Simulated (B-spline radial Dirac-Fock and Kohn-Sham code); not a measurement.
Level of theory: Dirac-Fock orbitals of the configuration average with a finite nucleus; an atomic code on a B-spline grid.

**Question.** This computed X-ray form factor belongs to an atom or ion in its tabulated ground configuration. Which?

```
sin θ/λ (Å⁻¹)      f₀
         0.05  32.989
          0.2  32.821
         0.25  32.721
          0.7  30.929
          0.8  30.344
          1.2  27.562
          1.8  22.895
            5   8.263
            6   6.523
```

**Answer.** Bh⁷⁴⁺, with 33 electrons in [Ar] 3d10 4s2 4p3. f₀ tends to the number of electrons as s goes to zero, which the first rows give only roughly, and the rate of fall reflects the nuclear charge, 107.
